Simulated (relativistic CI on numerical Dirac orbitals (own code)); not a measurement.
Radial Dirac CI calculation of Hs+.

Command:

```sh
python run_levels.py task.json out
```

Input:

```
atom Hs  Z=108  charge=1  electrons=107
nucleus A=269  rms_radius_fm=5.9666
hamiltonian dirac-coulomb  breit=on  qed=on  c_scale=1
orbitals kli  potential=per-configuration
slater_scale 1
correlation none
mixing on
grid step=0.0125 r_max=161.8
scf mixing=0.4 start=green max_iterations=150 tolerance=2e-08 node_fill=0.05
configurations
  [Rn] 5f14 6d5 7s2
  [Rn] 5f14 6d6 7s
end
```

Output:

```
SCF 1: [Rn] 5f14 6d5 7s2
 iter      energy (Ha)   residual   last orbital (Ha)
    1    -42789.786133   2.91e+00     -1.17789
    2    -42831.948318   1.29e+00     -0.71352
    3    -42836.191939   5.56e-01     -0.70207
    4    -42837.146089   1.71e-01     -0.74192
    5    -42837.211575   2.59e-02     -0.74652
    6    -42837.218039   2.71e-03     -0.74837
    7    -42837.218744   5.54e-04     -0.74973
    8    -42837.218850   5.43e-04     -0.74984
    9    -42837.218799   6.22e-05     -0.74977
   10    -42837.218788   2.78e-06     -0.74978
   11    -42837.218789   5.23e-07     -0.74978
   12    -42837.218788   1.13e-08     -0.74978
SCF 2: [Rn] 5f14 6d6 7s
 iter      energy (Ha)   residual   last orbital (Ha)
    1    -42788.778579   2.92e+00     -1.17789
    2    -42831.922252   1.28e+00     -0.70044
    3    -42836.148943   5.53e-01     -0.67359
    4    -42837.150467   8.43e-02     -0.71296
    5    -42837.162872   2.69e-02     -0.70526
    6    -42837.169749   2.92e-03     -0.70637
    7    -42837.170725   5.99e-04     -0.70778
    8    -42837.170804   4.66e-04     -0.70779
    9    -42837.170768   5.02e-05     -0.70769
   10    -42837.170763   1.80e-06     -0.70770
   11    -42837.170762   5.75e-07     -0.70770
   12    -42837.170762   1.72e-08     -0.70770
orbital energies (Ha): 5f5/2 -2.1865  5f7/2 -2.0243  6s -4.3457  6p1/2 -3.1485  6p3/2 -2.0270  6d3/2 -0.7378  6d5/2 -0.6605  7s -0.7498
configuration averages (Ha): Dirac-Coulomb, Breit, QED
  6d5 7s2                     -42837.218788   68.927135   49.613706
  6d6 7s                      -42837.170762   68.925985   49.611755
levels: no., configuration, term, J, E (cm-1), weight
   1 6d5 7s2                6S   5/2              0.0  0.62
   2 6d6 7s                 6D   9/2           9961.7  0.83
   3 6d5 7s2                6S   5/2          11327.8  0.22
   4 6d5 7s2                4D   3/2          15404.4  0.30
   5 6d6 7s                 6D   7/2          15781.9  0.87
   6 6d6 7s                 6D   5/2          16327.1  0.46
   7 6d6 7s                 6D   1/2          17804.0  0.29
   8 6d5 7s2                4G   7/2          17834.8  0.39
   9 6d6 7s                 6D   5/2          19832.9  0.25
  10 6d5 7s2                4G   11/2         20230.3  0.64
  11 6d6 7s                 6D   3/2          20257.6  0.62
  12 6d5 7s2                4G   9/2          21268.1  0.66
  13 6d5 7s2                4D   7/2          22415.8  0.32
  14 6d6 7s                 6D   1/2          22541.8  0.53
lowest total energy -42718.869541 Ha
end: converged
```

With so few configurations and no correlation, terms lie too far apart (by 10 to 50 % or more near neutrality), their order can be wrong, and levels of other configurations are missing. Terms and fine structure of an open d or f shell near neutrality can be off by tens of per cent either way.
